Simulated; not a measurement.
All numbers were calculated with an electronic-structure code.

A structure relaxed at PBE0-D4/def2-TZVP, charge 0, multiplicity 1:

Cartesian coordinates in Å:
```
B 0.7199 -1.4553 -0.9172
B 0.1951 -0.0461 -0.3229
C 0.4527 1.4430 -0.7296
Si -0.9794 -0.2740 1.3136
F -1.1236 -1.7901 1.8315
H 1.7246 -1.9807 -0.5224
H 0.0571 -2.0983 -1.6850
H 0.6166 1.5898 -1.7991
H -0.2791 2.1709 -0.3711
H 1.4061 1.6964 -0.2397
H -0.4397 0.5278 2.4480
H -2.3502 0.2166 0.9938
```

(1) Give its formula and SMILES.

(2) Summarise the bond lengths by kind.

Results:

(1) CH7B2FSi, `BB(C)[SiH2]F`.

(2) 1 × B–B 1.617 Å; 2 × B–H 1.201 Å; 1 × B–C 1.565 Å; 1 × B–Si 2.027 Å; 3 × C–H 1.092 to 1.102 Å; 1 × F–Si 1.609 Å; 2 × H–Si 1.490 to 1.491 Å.

Wall time of a run on this molecule (12 atoms): PBE0-D4/def2-TZVP relaxation, 37 s. It ran on 4 threads of Arm Neoverse V1. The host was shared, so the time is rough. The program was a development build.
